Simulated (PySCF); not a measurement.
TDDFT excited states: C6H4ClN

Species: C₆H₄ClN.
InChI=1S/C6H4ClN/c1-2-5-3-8-4-6(5)7/h1,3-4,8H

Level of theory: PySCF 2.14.0, density-fitted response routines, TDDFT B3LYP/def2-SVPD, vertical, gas phase, core orbitals frozen in the response. Isolated species at its PBE0-D3(BJ)/def2-SVP geometry, gas phase.

| state | E (eV) | E (kJ/mol) | λ (nm) | f | symmetry | main configurations (H = HOMO, L = LUMO) |
| --- | --- | --- | --- | --- | --- | --- |
| S1 | 5.35 | 516 | 231.9 | 0.0001 | – | H→L+1 (93%) |
| S2 | 5.38 | 519 | 230.6 | 0.017 | A′ | H-1→L (69%), H→L+2 (16%), H→L (13%) |
| S3 | 5.53 | 534 | 224.1 | 0.171 | A′ | H→L (67%), H-1→L (16%) |
| S4 | 5.67 | 547 | 218.7 | 0.0011 | – | H-1→L+1 (90%) |
| S5 | 5.72 | 552 | 216.7 | 0.0001 | – | H→L+4 (39%), H→L+3 (29%), H-1→L+4 (10%) |
| S6 | 5.89 | 568 | 210.6 | 0.0001 | – | H-2→L (84%) |

The lowest singlet lies at 5.35 eV (232 nm, ultraviolet) and is dark (f under 0.0005); its leading configuration is HOMO→LUMO+1 (93%). The most intense listed level is S3 at 5.53 eV (224 nm, f = 0.171), 0.19 eV above S1. Löwdin shares by element: HOMO carbon 70% or more (atoms not listed hold the other 30%); LUMO carbon 55% or more, nitrogen 14% (atoms not listed hold the other 31%). Orbital energies (eV): HOMO-3 -8.56, HOMO-2 -7.66, HOMO-1 -6.55, HOMO -6.28, LUMO -0.40, LUMO+1 -0.02, LUMO+2 0.33. The oscillator strengths of these states sum to 0.189; summed over the whole spectrum of an exact calculation they would give the number of electrons, 64 (Thomas–Reiche–Kuhn). The listed states span 0.54 eV. No computed singlet lies in the visible range (380 to 750 nm); the lowest, at 232 nm, stands 2.08 eV above its violet end (3.26 eV). Symmetry labels in Cs follow from the direction of the transition dipole and are given only for states with f of 0.002 or more. The window holds the lowest 6 singlets.

Cost: about 70 s of CPU time on one thread; the machine was shared, so the figure is rough.
